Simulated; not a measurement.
These are PBE-D3(BJ)/def2-SVP in values and carry that method's errors. All species are isolated molecules in the gas phase.

Reference species: cubic cage (HSiO1.5)7(methylSiO1.5) (neutral, multiplicity 1).

```json
{
 "dipole_moment": "1.25 D",
 "LUMO": "-0.26 eV",
 "HOMO": "-7.09 eV",
 "HOMO–LUMO gap": "6.83 eV"
}
```

After one change: the dipole moment rises by 0.14 D; the LUMO drops by 1.42 eV; the HOMO increases by 0.63 eV; the HOMO–LUMO gap falls by 2.06 eV.

Task: Name the change that produced these shifts. The new species is one of these.
A) cubic cage (HSiO1.5)7(isopropylSiO1.5)
B) cubic cage (HSiO1.5)7(trifluoromethylSiO1.5)
C) cubic cage (HSiO1.5)7(tert-butylSiO1.5)
D) cubic cage (HSiO1.5)7(phenylSiO1.5)

Result: D, cubic cage (HSiO1.5)7(phenylSiO1.5)
